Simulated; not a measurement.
Ac1.75+, configuration [Hg] 7s2 6p(up 2.75, down 2.5) (fractional occupations, a model configuration). Method: scalar-relativistic Kohn-Sham, BLYP, spin-polarised, spherical densities, point nucleus; computed with a radial shooting solver on a logarithmic mesh with Libxc functionals.

Normalised radial functions P(r) = r R(r), r in bohr:

r          5d down  6p down    7s up
0.0005639   0.0000   0.0007   0.0168
0.0007703   0.0000   0.0012   0.0208
0.001061    0.0000   0.0020   0.0256
0.001449    0.0001   0.0033   0.0311
0.00198     0.0001   0.0055   0.0371
0.002727    0.0003   0.0091   0.0433
0.003725    0.0007   0.0149   0.0485
0.005089    0.0015   0.0240   0.0514
0.007008    0.0036   0.0384   0.0496
0.009574    0.0079   0.0591   0.0402
0.01308     0.0174   0.0868   0.0205
0.01801     0.0375   0.1202  -0.0109
0.02461     0.0759   0.1484  -0.0474
0.03362     0.1435   0.1531  -0.0746
0.0463      0.2501   0.1055  -0.0688
0.06325     0.3737  -0.0077  -0.0131
0.08641     0.4501  -0.1514   0.0711
0.119       0.3548  -0.2133   0.1082
0.1626      0.0069  -0.0718   0.0232
0.2221     -0.4589   0.2012  -0.1210
0.3058     -0.6362   0.2892  -0.1237
0.4178     -0.1917  -0.0229   0.0798
0.5708      0.6237  -0.4143   0.2214
0.7861      1.1607  -0.3275   0.0309
1.074       1.0325   0.2637  -0.2849
1.467       0.5588   0.7843  -0.2837
2.02        0.1774   0.7987   0.1343
2.76        0.0319   0.4584   0.5513
3.771       0.0027   0.1532   0.6040
5.193       0.0001   0.0255   0.3412
7.094       0.0000   0.0019   0.1007
9.692       0.0000   0.0000   0.0134

5d down: eigenvalue -95.431 eV, 2 radial nodes at r = 0.163, 0.452 bohr, <r> = 0.959 bohr, 90 % of the charge inside 1.40 bohr. 6p down: eigenvalue -34.091 eV, 4 radial nodes at r = 0.0622, 0.177, 0.411, 0.949 bohr, <r> = 1.92 bohr, 90 % of the charge inside 2.76 bohr. 7s up: eigenvalue -14.244 eV, 6 radial nodes at r = 0.0163, 0.0665, 0.171, 0.376, 0.809, 1.86 bohr, <r> = 3.64 bohr, 90 % of the charge inside 5.14 bohr.

Time and hardware: the run behind this took 0.33 s (wall time) on one thread of Arm Neoverse V2. The host was shared with other jobs.
